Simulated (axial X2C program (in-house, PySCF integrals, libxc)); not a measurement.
# Curves of MdSe from open-shell CI on f13 s0

Calculated with an axial X2C code built on PySCF integrals: two-component X2C with atomic mean-field Coulomb and Gaunt terms, basis Md dyall-v3z, Se dyall-v3z (cores contracted in-house). Orbitals come from Hartree–Fock averaged over the configuration Md f13 s0; CI then distributes these electrons over the f, s shells of Md.

Scan along the bond; masses Md 258.098 u, Se 79.917 u. Energies in cm⁻¹ from the lowest point; levels are followed by energy order within each Ω. Lowest level at 2.562 Å: 100% f13.

| R (Å) | (1)Ω=1/2 | (1)Ω=3/2 | (1)Ω=5/2 | (1)Ω=7/2 | (2)Ω=1/2 | (2)Ω=3/2 | (2)Ω=5/2 |
| --- | --- | --- | --- | --- | --- | --- | --- |
| 2.383 | 2071 | 1967 | 2333 | 2884 | 17790 | 18023 | 18637 |
| 2.472 | 479 | 485 | 911 | 1551 | 16256 | 16562 | 17278 |
| 2.562 | 0 | 79 | 538 | 1225 | 15819 | 16167 | 16937 |
| 2.664 | 432 | 561 | 1032 | 1734 | 16283 | 16650 | 17439 |
| 2.767 | 1563 | 1718 | 2180 | 2869 | 17435 | 17800 | 18573 |
| 2.882 | 3292 | 3458 | 3892 | 4540 | 19180 | 19523 | 20249 |
| 3.023 | 5640 | 5801 | 6180 | 6748 | 21538 | 21836 | 22471 |

(1) Fit the curves (1)Ω=1/2, (1)Ω=3/2, (1)Ω=5/2, (1)Ω=7/2, (2)Ω=1/2, (2)Ω=3/2, (2)Ω=5/2 near their minima.

There is no dynamic correlation: spin–orbit spacings and, for f shells, spacings inside one term are the most reliable numbers, splittings between terms come out too wide, and energies between configurations are not reliable, so the lowest level need not be the ground state of the molecule. At most 4 roots were kept for each Ω > 0 (twice that for Ω = 0) within 2.2 eV of the lowest, so higher up levels can be missing between those listed; levels with Ω > 0 are doubly degenerate and listed once, Ω = 0 levels singly. Some active spinors are only partly of the character that their shell is named for, so the shell names and counts are nominal. States that fill the shells left empty in the average are placed too high.

## Answers

(1) From the open-shell CI curves, Te from the lowest:

```json
{"level": "(1)Ω=1/2", "Te (cm⁻¹)": "0", "Re (Å)": "2.564", "ωe (cm⁻¹)": "234.3"}
{"level": "(1)Ω=3/2", "Te (cm⁻¹)": "79", "Re (Å)": "2.558", "ωe (cm⁻¹)": "233.2"}
{"level": "(1)Ω=5/2", "Te (cm⁻¹)": "537", "Re (Å)": "2.555", "ωe (cm⁻¹)": "231.2"}
{"level": "(1)Ω=7/2", "Te (cm⁻¹)": "1220", "Re (Å)": "2.552", "ωe (cm⁻¹)": "228.1"}
{"level": "(2)Ω=1/2", "Te (cm⁻¹)": "15819", "Re (Å)": "2.561", "ωe (cm⁻¹)": "234.2"}
{"level": "(2)Ω=3/2", "Te (cm⁻¹)": "16166", "Re (Å)": "2.557", "ωe (cm⁻¹)": "232.2"}
{"level": "(2)Ω=5/2", "Te (cm⁻¹)": "16934", "Re (Å)": "2.553", "ωe (cm⁻¹)": "228.7"}
```

Without dynamic correlation distances can be off by several hundredths of an Å (long for ionic bonds, short for multiple bonds) and the wavenumbers are rough.

Run times: 9 timed runs behind this (inputs of 2 atoms) took 3.3 to 75 s of wall time each (median 5.3 s), on one thread of Arm Neoverse V1. The hosts were shared with other jobs.
